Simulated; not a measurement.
Reactions of `O[SiH2][SiH]([SiH3])Cl`.

Computed with an electronic-structure code on PBE0-D4/def2-TZVP structures; ΔE is electronic, products minus reactants. CBS: MP2 limit from def2 TZ/QZ plus the TZ coupled-cluster correction, frozen cores. This one scheme is used for every species. Functionals use def2-TZVPP. Elements past krypton have def2 core potentials. For Sn, Te outer-core shells are correlated without core-valence functions, which leaves a few kJ/mol of doubt a bond. Each species was taken in one conformer, which may not be the lowest.

```csv
reaction,CCSD(T)/CBS(def2) (eV)
`O[SiH2][SiH]([SiH3])Cl` + `OB(O)[TeH]` → `OB(O)[Te][SiH3]` + `O[SiH2][SiH2]Cl`,-0.64
`O[SiH2][SiH]([SiH3])Cl` + H₂S → `O[SiH2][SiH](S)Cl` + SiH₄,-0.63
`O[SiH2][SiH]([SiH3])Cl` + `OCF` → `O[SiH2]OCF` + `[SiH3][SiH2]Cl`,-1.10
`O[SiH2][SiH]([SiH3])Cl` + CH₄ → `C[SiH](Cl)[SiH2]O` + SiH₄,0.05
`O[SiH2][SiH]([SiH3])Cl` + `[OH][SnH]([F])[F]` → `[F][SnH]([F])[O][SiH3]` + `O[SiH2][SiH2]Cl`,?
`O[SiH2][SiH]([SiH3])Cl` → `O[SiH2][SiH3]` + `[SiH]Cl`,2.10
`O[SiH2][SiH]([SiH3])Cl` + `[NH2][Sn][OH]` → `[NH2][Sn][O][SiH3]` + `O[SiH2][SiH2]Cl`,-1.08
`O[SiH2][SiH]([SiH3])Cl` + H–F → `F[SiH]([SiH3])Cl` + silanol,?
`O[SiH2][SiH]([SiH3])Cl` + `CO[SiH2]S` → `CO[SiH2]S[SiH2]O` + `[SiH3][SiH2]Cl`,?
`O[SiH2][SiH]([SiH3])Cl` → `O[SiH2][SiH2][SiH2]Cl`,0.01
```

Question: Fill in the missing values. (Best estimate.)

Answer: the program gave: `O[SiH2][SiH]([SiH3])Cl` + `[OH][SnH]([F])[F]` → `[F][SnH]([F])[O][SiH3]` + `O[SiH2][SiH2]Cl`: -0.97 eV; `O[SiH2][SiH]([SiH3])Cl` + H–F → `F[SiH]([SiH3])Cl` + silanol: -1.36 eV; `O[SiH2][SiH]([SiH3])Cl` + `CO[SiH2]S` → `CO[SiH2]S[SiH2]O` + `[SiH3][SiH2]Cl`: -0.95 eV.

Largest T1 diagnostic: 0.017, for `[NH2][Sn][OH]`.

Wall-clock times of runs on species here (2 to 14 atoms): PBE0-D4/def2-TZVPP single point (24 runs), 0.15 to 4.7 s each on 2 to 4 threads, plus one NVIDIA H100 GPU for one of the runs; PBE0-D4/def2-TZVP vibrational analysis (18 runs), 1.2 s to 2.5 min each on 2 to 4 threads, plus one NVIDIA H100 GPU for one of the runs. They ran on various AMD EPYC, Arm Neoverse and Intel Xeon processors (where recorded). Some hosts and some GPUs were shared, so the times are rough. The program was a development build.
